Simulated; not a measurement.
Values are calculated unless marked as measured or tabulated.
Bk XCIII, 5 electrons, occupied as [He] 2s2 2p1 (the NIST ground configuration). Level of theory: scalar-relativistic Kohn-Sham, PBE, spin-unpolarised, spherical densities, point nucleus (a radial shooting solver on a logarithmic mesh with Libxc functionals).

Local quantities along the radius. ELF = 1/(1 + alpha^2) is the electron localisation function; alpha = (tau - tau_W)/tau_unif compares the Pauli kinetic energy density with that of the uniform gas. tau is taken from the large components.

r (bohr)     ELF     alpha
0.0007122  1.000  0.002897
0.0008769  1.000  0.003232
0.001088   1.000  0.003682
0.00134    1.000  0.004256
0.00165    1.000  0.005033
0.002048   1.000  0.006168
0.002521   1.000  0.007761
0.003129   1.000   0.01028
0.003852   1.000   0.01417
0.004781   1.000   0.02105
0.005886   0.999   0.03312
0.007306   0.997   0.05801
0.008995   0.988    0.1100
0.01107    0.949    0.2319
0.01374    0.766    0.5520
0.01692    0.385     1.265
0.021      0.162     2.271
0.02586    0.173     2.183
0.03209    0.427     1.158
0.03951    0.763    0.5567
0.04904    0.896    0.3411
0.06038    0.913    0.3085
0.07434    0.869    0.3882
0.09226    0.684    0.6797
0.1136     0.277     1.615
0.141      0.028     5.854
0.1736     0.001     31.47
0.2154     0.000     311.1

On this mesh the ELF has minima near r = 0.023 bohr, which separate the shells, and maxima near 0.060 (0.91).

Time and hardware: the calculation behind this took 0.06 s of wall time on one thread (processor not recorded).
